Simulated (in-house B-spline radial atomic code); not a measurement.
# BSE on G0W0@HF excitations of Rn

Method: BSE on G0W0@HF. Computed with an all-electron radial atomic-structure program (B-spline basis): linear response of the closed shell [Xe] 4f14 5d10 6s2 6p6 with a statically screened interaction on G0W0 levels; scalar-relativistic (spin-free one-electron X2C), finite nucleus, no spin-orbit coupling, no double excitations, S, P, D and F terms only; shells from n = 4 respond. Only terms of natural parity with L up to 3 were computed.

Spin-orbit coupling is strong here, so these LS terms don't match observed levels.

Only levels near the gap carry their own quasi-particle shift, so the BSE energies are approximate.

Command:
```bash
python run_td.py task.json out
```
Settings (radii: box in bohr, nucleus in fm):
```
Z                        86
electrons                86
configuration            [Xe] 4f14 5d10 6s2 6p6
hamiltonian              x2c
method                   bse
box_radius               75
rms_radius               5.6915
intervals                76
```

Time taken, with all properties: 87 s on 1 thread of Arm Neoverse N1 (shared host).

The lowest states, in the order of their Tamm-Dancoff energies; the method's threshold (minus the highest G0W0 level) is 12.229 eV. Labels give the largest channel, * marks a mixed state, and oscillator strengths are full-response dipole values. Energies in eV:

```
      state  full response  Tamm-Dancoff  oscillator strength
 6p → 7s 3P          8.525         8.538                    -
 6p → 7s 1P              ?             ?                    ?
 6p → 7p 3S          9.772         9.779                    -
 6p → 7p 3D          9.973         9.977                    -
 6p → 7p 1D         10.046        10.048                    -
 6p → 6d 3P         10.193        10.205                    -
 6p → 7p 1S         10.225        10.251                    -
 6p → 6d 3F         10.307        10.322                    -
 6p → 6d 1F         10.505        10.507                    -
6p → 6d 1P*         10.652        10.668                0.256
 6p → 8s 3P              ?             ?                    -
6p → 8s 1P*         10.767        10.775                0.294
 6p → 8p 3S         11.057        11.059                    -
 6p → 8p 3D         11.114        11.115                    -
 6p → 8p 1D         11.137        11.138                    -
 6p → 7d 3P         11.171        11.174                    -
```

(1) Where does 6p → 7s 1P lie?

(2) Where does 6p → 8s 3P lie?

(3) How large is the singlet-triplet splitting of 6p → 7s (P terms) in Tamm-Dancoff?

(4) What polarisabilities and dispersion coefficient does the method give?

Results:

(1) At 8.847 eV in full response, 8.856 eV in Tamm-Dancoff, oscillator strength 0.456.

(2) At 10.690 eV in full response, 10.691 eV in Tamm-Dancoff.

(3) 0.319 eV, from the unrounded values.

(4) Dipole 29.79 bohr³, quadrupole 244.7 bohr⁵, C6 364.8 hartree·bohr⁶ for two such species. Recommended dipole value: 35 ± 2 bohr³ (Schwerdtfeger and Nagle, table of static dipole polarizabilities (2023 update)), which includes relativity and correlation.
